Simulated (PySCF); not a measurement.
CN, charge -1, singlet, geometry from GFN2-xTB (a state made from the parent by changing its charge); PySCF with WB97X-V/cc-pVDZ.

PySCF was given this input:
```python
from pyscf import gto, scf, dft

mol = gto.M(
    atom='''
C    -0.000000   -0.000000   -0.646241
N     0.000000    0.000000    0.553921
''',
    basis='cc-pvdz',
    charge=-1,
    spin=0,
    verbose=4,
)

mf = dft.RKS(mol)
mf.xc = 'wb97x_v'
mf.grids.atom_grid = (99, 590)
mf.grids.prune = None
mf.kernel()
```

The log (banner, timings and long lists left out):

```
PySCF version 2.14.0

[INPUT] verbose = 4
[INPUT] num. atoms = 2
[INPUT] num. electrons = 14
[INPUT] charge = -1
[INPUT] spin (= nelec alpha-beta = 2S) = 0
[INPUT] symmetry False subgroup None
[INPUT] Mole.unit = angstrom
[INPUT] Symbol           X                Y                Z      unit          X                Y                Z       unit  Magmom
[INPUT]  1 C      0.000000000000   0.000000000000  -0.646241000000 AA    0.000000000000   0.000000000000  -1.221218500465 Bohr   0.0
[INPUT]  2 N      0.000000000000   0.000000000000   0.553921000000 AA    0.000000000000   0.000000000000   1.046758984645 Bohr   0.0

nuclear repulsion = 18.5187023573818
number of shells = 10
number of NR pGTOs = 52
number of NR cGTOs = 28
basis = cc-pvdz
ecp = {}

******** <class 'pyscf.dft.rks.RKS'> ********
method = RKS
initial guess = minao
damping factor = 0
level_shift factor = 0
DIIS = <class 'pyscf.scf.diis.CDIIS'>
diis_start_cycle = 1
diis_space = 8
diis_damp = 0
SCF conv_tol = 1e-09
SCF conv_tol_grad = None
SCF max_cycles = 50
direct_scf = True
direct_scf_tol = 1e-13
XC library pyscf.dft.libxc version 7.1.2
    S. Lehtola, C. Steigemann, M. J. T. Oliveira, and M. A. L. Marques,  SoftwareX 7, 1–5 (2018)
XC functionals = wb97x_v
    N. Mardirossian and M. Head-Gordon,  Phys. Chem. Chem. Phys. 16, 9904–9924 (2014)
radial grids:
    Treutler-Ahlrichs [JCP 102, 346 (1995); DOI:10.1063/1.469408] (M4) radial grids

becke partition: Becke, JCP 88, 2547 (1988); DOI:10.1063/1.454033
pruning grids: None
grids dens level: 3
symmetrized grids: False
atomic radii adjust function: <function treutler_atomic_radii_adjust>
User specified grid scheme (99, 590)
** Following is NLC and NLC Grids **
NLC functional = wb97x_v
radial grids:
    Treutler-Ahlrichs [JCP 102, 346 (1995); DOI:10.1063/1.469408] (M4) radial grids

becke partition: Becke, JCP 88, 2547 (1988); DOI:10.1063/1.454033
pruning grids: <function nwchem_prune>
grids dens level: 3
symmetrized grids: False
atomic radii adjust function: <function treutler_atomic_radii_adjust>
small_rho_cutoff = 0
Set gradient conv threshold to 3.16228e-05
Initial guess from minao.
tot grids = 116824
tot grids = 28024
init E= -92.6607681407592
  HOMO = -0.298667475128287  LUMO = 0.0374044524160034  gap/eV = 9.14498
cycle= 1 E= -92.7607415550029  delta_E= -0.1  |g|= 0.419  |ddm|= 1.63
  HOMO = -0.0208757894325009  LUMO = 0.492084591601475  gap/eV = 13.95836
cycle= 2 E= -92.7562555497412  delta_E= 0.00449  |g|= 0.493  |ddm|= 0.674
  HOMO = -0.072761387536719  LUMO = 0.454310066594878  gap/eV = 14.34234
cycle= 3 E= -92.8068520761349  delta_E= -0.0506  |g|= 0.061  |ddm|= 0.302
  HOMO = -0.0980307031957088  LUMO = 0.43696673629889  gap/eV = 14.55802
cycle= 4 E= -92.8078326599284  delta_E= -0.000981  |g|= 0.0137  |ddm|= 0.0664
  HOMO = -0.09685860610199  LUMO = 0.438022987764821  gap/eV = 14.55487
cycle= 5 E= -92.8078770540119  delta_E= -4.44e-05  |g|= 0.0015  |ddm|= 0.0159
  HOMO = -0.0967852973337733  LUMO = 0.43791252637184  gap/eV = 14.54987
cycle= 6 E= -92.8078777413763  delta_E= -6.87e-07  |g|= 0.000197  |ddm|= 0.00291
  HOMO = -0.096780538778233  LUMO = 0.437904200408082  gap/eV = 14.54951
cycle= 7 E= -92.8078777591123  delta_E= -1.77e-08  |g|= 3.08e-05  |ddm|= 0.000811
  HOMO = -0.0967793523136944  LUMO = 0.437908511274925  gap/eV = 14.54960
cycle= 8 E= -92.8078777595523  delta_E= -4.4e-10  |g|= 6.61e-06  |ddm|= 0.000173
  HOMO = -0.0967793718650674  LUMO = 0.43790782250715  gap/eV = 14.54958
Extra cycle  E= -92.8078777595519  delta_E= 3.41e-13  |g|= 7.52e-06  |ddm|= 2.03e-05
converged SCF energy = -92.8078777595519
```
